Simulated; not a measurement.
`O=CC1([SiH3])O[SiH2]1`. The species carries charge 0 and has multiplicity 1.

Cartesian coordinates in Å:
```
O -1.037 -2.189 -0.503
C -1.120 -1.236 0.229
C -0.275 -0.035 0.102
Si 0.388 0.377 -1.615
O -0.761 1.113 0.913
Si 0.623 0.522 1.597
H -1.857 -1.193 1.060
H -0.734 0.557 -2.569
H 1.294 -0.700 -2.078
H 1.147 1.648 -1.487
H 0.474 -0.184 2.885
H 1.857 1.320 1.467
```

**Question.** Give the diagnostics of a CCSD(T)/def2-TZVPP run (frozen core). (An estimate is asked.)

**Answer.** The calculation gave: T1 = 0.0162, largest single amplitude 0.030, largest double 0.029, (T) share of the correlation energy 4.2 %, 12 CCSD cycles. The RHF solution is stable towards an unrestricted one. T1 lies under the customary mark of 0.02 for closed shells.
